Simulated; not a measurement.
Reactions of C2H7BClGa (`[CH3][Ga]([CH3])[BH]Cl`).

Isolated molecules relaxed with PBE0-D4/def2-TZVP; ΔE leaves out vibrations. CCSD(T)/CBS is the MP2 limit (def2-TZVPP, def2-QZVPP) plus CCSD(T) − MP2 in def2-TZVPP, frozen cores. This one scheme is used for every species. DFT in def2-TZVPP. For Ga, Se outer-core shells are correlated without core-valence functions, which leaves a few kJ/mol of doubt a bond. Scalar relativity is left out up to krypton. Each species was taken in one conformer, which may not be the lowest.

| reaction | CCSD/CBS(def2) (kcal/mol) | PBE0-D4 (kcal/mol) | HF/CBS(def2) (kcal/mol) | B2PLYP (kcal/mol) | CCSD(T)/CBS(def2) (kcal/mol) |
| --- | --- | --- | --- | --- | --- |
| `[CH3][Ga]([CH3])[BH]Cl` + `[CH3][Ga]([CH3])[OH]` → `[CH3][Ga]([CH3])[O][Ga]([CH3])[CH3]` + `BCl` | -22.7 | -20.2 | -25.9 | -23.9 | -22.9 |
| `[CH3][Ga]([CH3])[BH]Cl` + `N=C=O` → `O=C=NBCl` + `[CH3][GaH][CH3]` | -28.9 | -29.5 | -34.5 | -31.2 | -28.5 |
| `[CH3][Ga]([CH3])[BH]Cl` + CH₃OH → `COBCl` + `[CH3][GaH][CH3]` | -38.3 | -38.1 | -43.2 | -40.5 | -38.0 |
| `[CH3][Ga]([CH3])[BH]Cl` + CH₃SH → `SCBCl` + `[CH3][GaH][CH3]` | -4.7 | -4.8 | -7.1 | -5.2 | -4.4 |
| `[CH3][Ga]([CH3])[BH]Cl` + `[SiH3][SeH]` → `[SiH3][Se]BCl` + `[CH3][GaH][CH3]` | -20.8 | -21.6 | -20.7 | -21.7 | -21.3 |

Largest T1 diagnostic: 0.018, for `N=C=O`.

Wall times of runs on species here (4 to 19 atoms): PBE0-D4/def2-TZVPP single point (13 runs), 0.35 to 7 s each on 2 to 5 threads, plus one NVIDIA H100 GPU for one of the runs; PBE0-D4/def2-TZVP vibrational analysis (11 runs), 3.1 s to 3.9 min each on 2 to 4 threads. They ran on various AMD EPYC, Arm Neoverse and Intel Xeon processors (where recorded). Some hosts and some GPUs were shared with other jobs. The program was a development build.
